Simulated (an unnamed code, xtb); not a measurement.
**Ranking isomers of C4H7ClGeO**

4 gas-phase structures of C4H7ClGeO, from a drawn sample of its isomers (lower ones may exist). Each was relaxed with GFN2-xTB; where two conformers were screened, the lower at r2SCAN-D4/def2-SVP is listed:

A. `Cl[C@]12C[C@H]1[C@@H]2[O][GeH3]`, a singlet
B. `ClCC[C]1=C[O][GeH2]1`, a singlet
C. `Cl[C@@H]1C=CO[CH2][GeH2]1`, a singlet
D. `O=C=C(Cl)C[CH2][GeH3]`, a singlet

Make a reasoned guess at their ranking by r2SCAN-D4/def2-SVP single-point energy.

Calculated order at r2SCAN-D4/def2-SVP: B (0.000), C (0.170), D (0.394), A (1.341) eV.

Energies above the lowest of each column, in eV; the last columns are at B3LYP/def2-SVP geometries and were run for some of them only (a dash: not run or not comparable):

| structure | GFN2-xTB | HF/STO-3G | r2SCAN-D4/def2-SVP | B3LYP/def2-SVP | CCSD(T)/def2-SVP + ΔMP2/def2-TZVPP |
| --- | --- | --- | --- | --- | --- |
| B | 0.000 | 0.989 | 0.000 | 0.000 | 0.000 |
| C | 0.230 | 0.000 | 0.170 | 0.218 | 0.323 |
| D | 0.426 | 1.377 | 0.394 | 0.334 | 0.584 |
| A | 0.371 | 2.570 | 1.341 | – | – |

CCSD(T)/def2-SVP + ΔMP2/def2-TZVPP puts B lowest of those it was run on; HF/STO-3G picks C. Some further structures that were screened fall inside this span and aren't listed. Flexible structures stand in one conformer each, not always the lowest. Frequencies (GFN2-xTB) were run for B, C, D alone. The ΔMP2 step shifts differences by up to 0.274 eV, which makes them less sure. ΔMP2 is the change of the MP2 energy from the smaller to the larger basis.

Over these structures GFN2-xTB departs from r2SCAN-D4/def2-SVP by 0.375 eV on average once a common shift is removed. The r2SCAN-D4/def2-SVP energy: about 2.6 s on a shared host (unnamed code, xtb 6.7.1).

Hardware for the timed runs behind this: 4 threads of Arm Neoverse V1. The machines were shared, and the unnamed code was a development build.
